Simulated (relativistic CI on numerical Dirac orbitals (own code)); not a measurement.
Level scheme of Cm⁴⁶⁺

Computed by Dirac-Coulomb-Breit CI, separate exchange-only KLI orbitals for each configuration, model QED (radiative potential, 1s self-energy scaled to tabulated hydrogen-like ionisation energies), unscaled Slater integrals (own radial code, finite nucleus).

CI space (outside the closed core [Ar] 3d10): 4s2 4p6 4d10 4f4, 4s2 4p6 4d10 4f3 5s, 4s2 4p5 4d10 4f5, 4s2 4p6 4d10 4f2 5s2, 4s 4p6 4d10 4f5, 4s2 4p6 4d10 4f2 5s 5p, 4s2 4p6 4d10 4f3 5d, 4s2 4p6 4d10 4f2 5p2, 4s2 4p6 4d9 4f3 5s2, 4s2 4p6 4d10 4f3 6s. Levels of other configurations are missing.

The lowest level is 4s2 4p6 4d10 4f4 5I_4, with 45 % of that term; Hund's rules for 4s2 4p6 4d10 4f4 give 5I with J = 4, in agreement.

| No. | Configuration | Term | J | E (eV) | % | Next component (%) | Landé g | jj configuration (%) |
| --- | --- | --- | --- | --- | --- | --- | --- | --- |
| 1 | 4s2 4p6 4d10 4f4 | 5I | 4 | 0.0000 | 45 | 37 3H | 0.753 | 4f5/2^4 (92) |
| 2 | 4s2 4p6 4d10 4f4 | 3F | 2 | 6.3995 | 36 | 18 3D | 0.862 | 4f5/2^4 (97) |
| 3 | 4s2 4p6 4d10 4f4 | 5I | 5 | 14.2155 | 72 | 23 3H | 0.935 | 4f5/2^3 4f7/2 (95) |
| 4 | 4s2 4p6 4d10 4f4 | 5I | 4 | 18.1305 | 32 | 21 3G | 0.958 | 4f5/2^3 4f7/2 (90) |
| 5 | 4s2 4p6 4d10 4f4 | 3P | 0 | 19.3079 | 57 | 32 5D |  | 4f5/2^4 (95) |
| 6 | 4s2 4p6 4d10 4f4 | 3K | 6 | 19.3131 | 40 | 37 5I | 0.973 | 4f5/2^3 4f7/2 (87) |
| 7 | 4s2 4p6 4d10 4f4 | 5F | 1 | 19.3795 | 62 | 33 3D | 0.240 | 4f5/2^3 4f7/2 (98) |
| 8 | 4s2 4p6 4d10 4f4 | 3K | 7 | 20.5554 | 36 | 35 3L | 0.990 | 4f5/2^3 4f7/2 (93) |
| 9 | 4s2 4p6 4d10 4f4 | 3G | 3 | 21.0942 | 44 | 27 5F | 0.965 | 4f5/2^3 4f7/2 (98) |
| 10 | 4s2 4p6 4d10 4f4 | 3M | 8 | 21.3528 | 31 | 25 1L | 1.004 | 4f5/2^3 4f7/2 (96) |
| 11 | 4s2 4p6 4d10 4f4 | 5G | 2 | 21.5398 | 42 | 15 3F | 0.758 | 4f5/2^3 4f7/2 (97) |
| 12 | 4s2 4p6 4d10 4f4 | 5G | 3 | 22.3379 | 40 | 29 3F | 1.055 | 4f5/2^3 4f7/2 (98) |
| 13 | 4s2 4p6 4d10 4f4 | 3P | 2 | 23.4299 | 30 | 24 5S | 1.342 | 4f5/2^3 4f7/2 (93) |
| 14 | 4s2 4p6 4d10 4f4 | 3G | 5 | 25.8006 | 25 | 23 3I | 1.063 | 4f5/2^3 4f7/2 (92) |
| 15 | 4s2 4p6 4d10 4f4 | 3F | 4 | 29.4285 | 25 | 20 5F | 1.136 | 4f5/2^3 4f7/2 (86) |
| 16 | 4s2 4p6 4d10 4f4 | 5I | 6 | 32.1396 | 53 | 32 3K | 0.995 | 4f5/2^2 4f7/2^2 (90) |
| 17 | 4s2 4p6 4d10 4f4 | 5D | 1 | 32.3348 | 65 | 35 3P | 1.492 | 4f5/2^3 4f7/2 (96) |
| 18 | 4s2 4p6 4d10 4f4 | 5G | 4 | 33.7835 | 26 | 17 3F | 1.112 | 4f5/2^3 4f7/2 (74) |
| 19 | 4s2 4p6 4d10 4f4 | 5I | 7 | 34.7763 | 51 | 36 3L | 1.045 | 4f5/2^2 4f7/2^2 (88) |
| 20 | 4s2 4p6 4d10 4f4 | 3H | 6 | 35.1859 | 33 | 22 3K | 1.070 | 4f5/2^3 4f7/2 (86) |
| 21 | 4s2 4p6 4d10 4f4 | 3M | 8 | 36.2393 | 39 | 32 5I | 1.064 | 4f5/2^2 4f7/2^2 (91) |
| 22 | 4s2 4p6 4d10 4f4 | 5G | 5 | 36.4147 | 29 | 26 3G | 1.160 | 4f5/2^3 4f7/2 (59) |
| 23 | 4s2 4p6 4d10 4f4 | 5D | 2 | 36.8694 | 35 | 15 5S | 1.307 | 4f5/2^3 4f7/2 (53) |
| 24 | 4s2 4p6 4d10 4f4 | 5D | 3 | 37.2198 | 28 | 20 3F | 1.170 | 4f5/2^3 4f7/2 (63) |
| 25 | 4s2 4p6 4d10 4f4 | 3H | 4 | 37.3007 | 29 | 21 5G | 0.997 | 4f5/2^2 4f7/2^2 (94) |
| 26 | 4s2 4p6 4d10 4f4 | 3I | 5 | 38.0329 | 21 | 17 5F | 1.062 | 4f5/2^2 4f7/2^2 (85) |
| 27 | 4s2 4p6 4d10 4f4 | 5F | 2 | 38.3167 | 49 | 32 1D | 0.987 | 4f5/2^2 4f7/2^2 (93) |
| 28 | 4s2 4p6 4d10 4f4 | 3G | 3 | 38.6323 | 45 | 27 5F | 0.966 | 4f5/2^2 4f7/2^2 (94) |
| 29 | 4s2 4p6 4d10 4f4 | 3P | 1 | 39.6760 | 62 | 24 5F | 1.014 | 4f5/2^2 4f7/2^2 (97) |
| 30 | 4s2 4p6 4d10 4f4 | 3M | 9 | 40.3766 | 71 | 29 3L | 1.033 | 4f5/2^2 4f7/2^2 (100) |
| 31 | 4s2 4p6 4d10 4f4 | 5S | 2 | 40.6346 | 28 | 24 1D | 1.274 | 4f5/2^2 4f7/2^2 (76) |
| 32 | 4s2 4p6 4d10 4f4 | 3L | 8 | 40.6983 | 62 | 33 1L | 1.008 | 4f5/2^2 4f7/2^2 (97) |
| 33 | 4s2 4p6 4d10 4f4 | 3F | 4 | 41.4025 | 46 | 16 5F | 1.189 | 4f5/2^2 4f7/2^2 (94) |
| 34 | 4s2 4p6 4d10 4f4 | 3P | 0 | 41.8822 | 91 | 8 5D |  | 4f5/2^2 4f7/2^2 (98) |
| 35 | 4s2 4p6 4d10 4f4 | 3H | 5 | 42.0446 | 44 | 20 3I | 1.046 | 4f5/2^2 4f7/2^2 (88) |
| 36 | 4s2 4p6 4d10 4f4 | 3I | 6 | 42.4581 | 55 | 29 3H | 1.037 | 4f5/2^2 4f7/2^2 (96) |
| 37 | 4s2 4p6 4d10 4f4 | 3F | 2 | 42.6297 | 40 | 27 5G | 0.735 | 4f5/2^2 4f7/2^2 (95) |
| 38 | 4s2 4p6 4d10 4f4 | 3I | 7 | 43.7350 | 42 | 32 1K | 1.045 | 4f5/2^2 4f7/2^2 (94) |
| 39 | 4s2 4p6 4d10 4f4 | 3F | 3 | 44.1999 | 38 | 38 3D | 1.113 | 4f5/2^2 4f7/2^2 (81) |
| 40 | 4s2 4p6 4d10 4f4 | 3H | 6 | 44.7150 | 36 | 33 1I | 1.057 | 4f5/2^2 4f7/2^2 (84) |
| 41 | 4s2 4p6 4d10 4f4 | 3H | 4 | 44.9183 | 26 | 22 1G | 1.015 | 4f5/2^2 4f7/2^2 (70) |
| 42 | 4s2 4p6 4d10 4f4 | 3M | 10 | 45.7210 | 51 | 49 1N | 1.044 | 4f5/2^2 4f7/2^2 (94) |
| 43 | 4s2 4p6 4d10 4f4 | 3H | 4 | 47.1355 | 39 | 25 3F | 1.100 | 4f5/2^2 4f7/2^2 (97) |
| 44 | 4s2 4p6 4d10 4f4 | 3K | 6 | 47.6510 | 39 | 36 5G | 1.082 | 4f5/2^2 4f7/2^2 (89) |
| 45 | 4s2 4p6 4d10 4f4 | 3H | 5 | 48.5048 | 33 | 25 3I | 1.017 | 4f5/2^2 4f7/2^2 (84) |
| 46 | 4s2 4p6 4d10 4f4 | 3H | 5 | 48.9971 | 29 | 21 3I | 1.090 | 4f5/2^2 4f7/2^2 (71) |
| 47 | 4s2 4p6 4d10 4f4 | 3G | 4 | 49.5750 | 54 | 19 3H | 1.021 | 4f5/2^2 4f7/2^2 (89) |
| 48 | 4s2 4p6 4d10 4f4 | 3G | 3 | 49.6429 | 41 | 30 3F | 0.989 | 4f5/2^2 4f7/2^2 (86) |
| 49 | 4s2 4p6 4d10 4f4 | 5D | 2 | 50.1600 | 36 | 29 3F | 1.112 | 4f5/2^2 4f7/2^2 (85) |
| 50 | 4s2 4p6 4d10 4f4 | 5D | 3 | 50.6883 | 32 | 30 3F | 1.145 | 4f5/2^2 4f7/2^2 (81) |
| 51 | 4s2 4p6 4d10 4f4 | 1L | 8 | 51.1634 | 47 | 44 3K | 1.050 | 4f5/2^2 4f7/2^2 (94) |
| 52 | 4s2 4p6 4d10 4f4 | 3K | 7 | 51.2771 | 57 | 27 5I | 1.051 | 4f5/2 4f7/2^3 (76) |
| 53 | 4s2 4p6 4d10 4f4 | 5D | 0 | 51.9523 | 54 | 24 1S |  | 4f5/2^2 4f7/2^2 (91) |
| 54 | 4s2 4p6 4d10 4f4 | 3K | 7 | 52.7210 | 56 | 31 3I | 1.053 | 4f5/2^2 4f7/2^2 (81) |
| 55 | 4s2 4p6 4d10 4f4 | 5I | 8 | 53.3166 | 41 | 27 1L | 1.083 | 4f5/2 4f7/2^3 (84) |
| 56 | 4s2 4p6 4d10 4f4 | 3H | 5 | 54.9363 | 46 | 29 3G | 1.054 | 4f5/2^2 4f7/2^2 (76) |
| 57 | 4s2 4p6 4d10 4f4 | 3F | 3 | 55.0167 | 40 | 25 3D | 1.074 | 4f5/2^2 4f7/2^2 (79) |
| 58 | 4s2 4p6 4d10 4f4 | 1I | 6 | 55.2043 | 38 | 29 3I | 1.046 | 4f5/2^2 4f7/2^2 (83) |
| 59 | 4s2 4p6 4d10 4f4 | 3G | 4 | 55.8052 | 33 | 22 3F | 1.047 | 4f5/2^2 4f7/2^2 (77) |
| 60 | 4s2 4p6 4d10 4f4 | 3P | 2 | 56.9886 | 43 | 20 3D | 1.219 | 4f5/2^2 4f7/2^2 (60) |
| 61 | 4s2 4p6 4d10 4f4 | 3P | 1 | 57.3815 | 48 | 39 3D | 0.987 | 4f5/2 4f7/2^3 (50) |
| 62 | 4s2 4p6 4d10 4f4 | 3G | 4 | 57.4449 | 48 | 20 3H | 1.027 | 4f5/2 4f7/2^3 (72) |
| 63 | 4s2 4p6 4d10 4f4 | 3L | 9 | 57.8540 | 71 | 29 3M | 1.076 | 4f5/2 4f7/2^3 (100) |
| 64 | 4s2 4p6 4d10 4f4 | 3F | 2 | 58.3028 | 41 | 25 3P | 1.144 | 4f5/2 4f7/2^3 (67) |
| 65 | 4s2 4p6 4d10 4f4 | 3H | 6 | 58.7699 | 52 | 26 3I | 1.110 | 4f5/2 4f7/2^3 (79) |
| 66 | 4s2 4p6 4d10 4f4 | 3I | 5 | 58.7787 | 28 | 17 5F | 1.083 | 4f5/2 4f7/2^3 (89) |
| 67 | 4s2 4p6 4d10 4f4 | 3F | 3 | 59.0315 | 42 | 36 3D | 1.176 | 4f5/2 4f7/2^3 (91) |
| 68 | 4s2 4p6 4d10 4f4 | 3D | 1 | 59.0551 | 47 | 35 3P | 0.927 | 4f5/2 4f7/2^3 (61) |
| 69 | 4s2 4p6 4d10 4f4 | 3H | 4 | 61.2856 | 30 | 23 3F | 1.073 | 4f5/2 4f7/2^3 (50) |
| 70 | 4s2 4p6 4d10 4f4 | 3I | 7 | 61.6711 | 48 | 41 1K | 1.056 | 4f5/2 4f7/2^3 (97) |

Energies count from the lowest computed level. Filled j subshells are mostly left out of the jj labels.

The mean weight of the leading LS term, summed over parents, in these 70 levels is 43 %, and that of the leading jj configuration (from the same eigenvectors) 85 %, so jj coupling describes them better and the LS labels are nominal.

At this charge energies of transitions that change n are usually good to better than 1 %, and those within a shell (Δn = 0) to a few per cent.

LS names give the leading component of a level, which can be under half, so a name can repeat, a term be missing and a line seem to break the LS rules.

Run time: the calculation behind this took 1.4 s of wall time on one thread (processor not recorded).
